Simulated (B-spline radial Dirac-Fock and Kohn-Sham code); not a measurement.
## Magnetic form factor of the 5d shell of Th¹⁶⁺

System: Th¹⁶⁺, configuration [Xe] 4f14 5d6.

Calculated with a B-spline atomic structure program, using relativistic Hartree-Fock (Dirac-Fock) wave functions, averaged over the configuration. ⟨j_K⟩ is the integral of the 5d radial density with the spherical Bessel function j_K(4πsr), s = sin θ/λ.

| s (Å⁻¹) | ⟨j0⟩ | ⟨j2⟩ | ⟨j4⟩ |
| --- | --- | --- | --- |
| 0 | 1.0000 | 0.0000 | 0.0000 |
| 0.05 | 0.9850 | 0.0060 | 0.0000 |
| 0.1 | 0.9412 | 0.0232 | 0.0002 |
| 0.15 | 0.8719 | 0.0500 | 0.0009 |
| 0.2 | 0.7821 | 0.0833 | 0.0028 |
| 0.25 | 0.6780 | 0.1199 | 0.0063 |
| 0.3 | 0.5665 | 0.1562 | 0.0121 |
| 0.35 | 0.4540 | 0.1889 | 0.0204 |
| 0.4 | 0.3466 | 0.2152 | 0.0311 |
| 0.45 | 0.2490 | 0.2334 | 0.0440 |
| 0.5 | 0.1646 | 0.2424 | 0.0584 |
| 0.6 | 0.0418 | 0.2335 | 0.0885 |
| 0.7 | -0.0214 | 0.1962 | 0.1143 |
| 0.8 | -0.0380 | 0.1441 | 0.1300 |
| 0.9 | -0.0263 | 0.0909 | 0.1329 |
| 1 | -0.0030 | 0.0461 | 0.1239 |
| 1.1 | 0.0203 | 0.0144 | 0.1061 |
| 1.2 | 0.0375 | -0.0039 | 0.0837 |
| 1.4 | 0.0478 | -0.0098 | 0.0394 |
| 1.6 | 0.0363 | 0.0033 | 0.0096 |

Radial moments of the shell: ⟨r²⟩ = 0.8179, ⟨r⁴⟩ = 0.9499, ⟨r⁶⟩ = 1.455 in powers of bohr.
